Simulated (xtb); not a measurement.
ammonia borane (H6BN), singlet, geometry from GFN2-xTB. Base run: GFN2-xTB (xtb).

xtb was given this input:
```
$ xtb mol.xyz --gfn 2 --chrg 0 --uhf 0 --json

# file mol.xyz
8

B     -0.91491923     0.11210003    -0.01661920
N      0.73087909    -0.08955061     0.01327617
H     -1.31399349    -0.64168266    -0.84737361
H     -1.09154966     1.25500958    -0.29974635
H     -1.29004994    -0.16052617     1.07999077
H      0.93390981    -1.05286399     0.25124010
H      1.12008257     0.53455889     0.70957279
H      1.10004319     0.13185843    -0.90352092
```

The base run was repeated with changes; each row names its change, and settings that it needs were set with it.

```json
[
 {"change": "base", "ΔE vs base (kcal/mol)": "0.000", "SCF cycles": "11", "dipole (D)": "6.03"},
 {"change": "charge = 2; multiplicity = 1", "ΔE vs base (kcal/mol)": "795.5", "SCF cycles": "13", "dipole (D)": "-"},
 {"change": "charge = 0; multiplicity = 5", "ΔE vs base (kcal/mol)": "562.9", "SCF cycles": "16", "dipole (D)": "3.28"},
 {"change": "charge = -1; multiplicity = 2", "ΔE vs base (kcal/mol)": "64.5", "SCF cycles": "12", "dipole (D)": "-"},
 {"change": "charge = 1; multiplicity = 4", "ΔE vs base (kcal/mol)": "549.0", "SCF cycles": "10", "dipole (D)": "-"},
 {"change": "charge = 1; multiplicity = 2", "ΔE vs base (kcal/mol)": "309.5", "SCF cycles": "11", "dipole (D)": "-"},
 {"change": "charge = 0; multiplicity = 3", "ΔE vs base (kcal/mol)": "228.0", "SCF cycles": "10", "dipole (D)": "0.86"}
]
```

All states are at the same geometry, so the differences are vertical. In GFN-xTB differences between charges lack an empirical shift and aren't ionisation energies, and spin states lack spin polarisation.
